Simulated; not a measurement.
The numbers below are computed, except where a source is named.
Correlation energies from several functionals, in hartree. Species: In13+ [Kr]; Cl13+ [He] 2s2; Cu+ [Ar] 3d10; Rn [Rn]. Code: a radial shooting solver on a logarithmic mesh with Libxc functionals. Model: non-relativistic Kohn-Sham, LDA (Slater exchange, Perdew-Wang correlation), spin-polarised, spherical densities, point nucleus. Every spin shell is full or empty, so the densities are truly spherical. Functionals are evaluated on that one density, not self-consistently.

functional,In13+,Cl13+,Cu+,Rn
PW92,-3.8032,-0.39499,-2.5134,-8.9914
VWN5,-3.8196,-0.39679,-2.5254,-9.0269
Wigner,-1.9676,-0.21684,-1.4921,-4.6460
PBEsol,-2.2484,-0.13591,-1.5183,-5.9519
LYP,-1.9156,-0.13681,-1.3502,-4.6689
P86,-2.2804,-0.18737,-1.5011,-5.9812
PW91,-2.1606,-0.13468,-1.4392,-5.7050
AM05,-3.5313,-0.34672,-2.3138,-8.4808
TPSS,-1.9688,-0.11052,-1.3284,-5.3197
revTPSS,-1.9890,-0.11421,-1.3494,-5.3654
SCAN,-1.9597,-0.11426,-1.3411,-5.3474
r2SCAN,-1.9772,-0.11469,-1.3479,-5.3677
B95,-2.5283,-0.17163,-1.5846,-6.6063
Tao-Mo,-1.8914,-0.086786,-1.2629,-5.2030

Timing: 4 timed runs behind this took 0.06 to 0.27 s of wall time each, on one thread (processor not recorded).
